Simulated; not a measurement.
VCl2(IH)2 (C6H8Cl2N4V). The state is a quartet with charge 0. Geometry r2SCAN-D4/def2-SVP, basis def2-TZVP.

```
run  HOMO (eV)  LUMO (eV)
  A      -4.76      -0.86
  B      -3.31      -1.73
  C      -2.84      -1.98
  D      -7.14       1.21
```

HOMO and LUMO are taken over both spins.

**Question.** The runs used PBE, PBE0, r2SCAN, ωB97X-V. Estimate which is which.

**Answer.** A PBE0 (25 % exact exchange); B r2SCAN (0 % exact exchange); C PBE (0 % exact exchange); D ωB97X-V (range-separated). Exact exchange lowers occupied and raises empty levels; among semilocal functionals meta-GGAs tend to open the gap a little, and such runs are hard to tell apart. The gap grows from 0.86 eV (PBE) to 8.35 eV (ωB97X-V).

Time and hardware: 4 timed runs behind this (inputs of 21 atoms) took 6.5 s to 2.2 min of wall time each, on 8 threads of Intel Xeon 6975P-C. The hosts were shared, so the times are rough. The program was a development build.
